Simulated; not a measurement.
[Al(NCS)(H2O)5]2+ (CH₁₀AlNO₅S²⁺), relaxed as a singlet with RKS PBE-D4/def2-SVP, starting from the GFN2-xTB (ALPB water) geometry. Force threshold 0.02 eV/Å.

Start:

```xyz
19

Al    0.0688   -0.1401    0.0401
C    -1.3212    2.5045   -0.6889
N    -0.7998    1.4898   -0.3922
O     0.9384   -1.7436    0.4612
O     1.7367    0.7018   -0.1335
O    -1.5914   -0.9955    0.2209
O     0.1459   -0.6576   -1.7643
O     0.0501    0.2468    1.8798
S    -2.0210    3.8658   -1.0873
H     1.0600   -2.1040    1.3469
H     1.3552   -2.3525   -0.1595
H     1.7718    1.6631   -0.1574
H     2.6368    0.3606   -0.2221
H    -2.3821   -0.5817   -0.1396
H    -1.8525   -1.8127    0.6658
H     0.3972   -0.0179   -2.4386
H    -0.2432   -1.4202   -2.2100
H    -0.7286    0.6543    2.2730
H     0.7790    0.3390    2.5057
```

```csv
step,energy (eV),largest force component (eV/Å),SCF passes
1,-30309.1353,5.694,21
2,-30309.6088,2.133,20
3,-30309.7685,0.754,21
4,-30309.8068,0.332,21
5,-30309.8271,0.061,21
6,-30309.8278,0.084,22
7,-30309.8335,0.022,20
8 (rejected),-30309.8131,0.663,21
9,-30309.8354,0.038,20
10 (rejected),-30309.8345,0.249,20
11 (rejected),-30309.8354,0.076,21
12,-30309.8362,0.010,22
13,-30309.8371,0.062,21
14,-30309.8373,0.108,21
15,-30309.8378,0.069,22
16,-30309.8384,0.022,21
17,-30309.8387,0.029,21
18,-30309.8387,0.067,21
19,-30309.8389,0.025,22
20,-30309.8389,0.005,22
```

Force components are those of the run's own axes.

End:

```xyz
19

Al    0.042   -0.079    0.021
C    -1.338    2.510   -0.677
N    -0.777    1.456   -0.393
O     0.945   -1.771    0.479
O     1.821    0.748   -0.137
O    -1.675   -1.022    0.211
O     0.234   -0.822   -1.827
O     0.123    0.154    2.007
S    -2.056    3.856   -1.040
H     1.172   -2.063    1.387
H     1.240   -2.452   -0.162
H     1.815    1.701   -0.379
H     2.749    0.443   -0.053
H    -2.470   -0.469    0.043
H    -1.959   -1.929    0.453
H     0.761   -0.300   -2.472
H    -0.585   -1.073   -2.309
H    -0.730    0.236    2.488
H     0.687    0.876    2.360
```

By distances, no bond broke or formed. The bond that changes most is Al1–O7, from 1.88 to 2.00 Å (atoms count from 1).

The force fell under the threshold at step 12, but the optimiser went on and released 0.003 eV more. No frequencies were taken in this run, so the end may be a saddle point.

Run time 40 s (4 threads of Arm Neoverse V2 on a shared host).
